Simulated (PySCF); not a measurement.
**Ionisation energy of Po⁺ by level of theory**

Po⁺ [Xe] 4f14 5d10 6s2 6p3 (4S) → Po²⁺ [Xe] 4f14 5d10 6s2 6p2 (3P), as a difference of total energies. Computed with PySCF 2.14 in aug-cc-pVTZ-PP with one added diffuse shell each of d, f type with ECP60MDF (6s5p5d3f, 67 functions), with scalar relativity through the core potential. Correlated levels: valence: 5s2 5p6 5d10 frozen. The calculations carry no spin-orbit coupling.

```tsv
method	ionisation energy (eV)
UHF	17.474
LDA	18.046
PBE	17.838
PBE0	17.941
r2SCAN	18.071
PW91	17.911
wB97M-V	17.801
B97-3	17.706
BHandHLYP	17.805
MP2 (valence)	17.828
SCS-MP2 (valence)	17.718
```

Problem. How much does correlation contribute at MP2 (valence)?

Solution. 17.828 − (17.474) = 0.354 eV, measured against UHF.

Spin-orbit coupling is strong in these open shells (close to jj coupling). The scalar numbers leave it out and a first-order estimate fails, so it can dominate the gap to the real levels.

Errors of the correlated levels include the incompleteness of this basis and the frozen core.

For comparison: 19.3 ± 1.7 eV (semi-empirical (NIST evaluation); NIST Atomic Spectra Database, ionization energies).
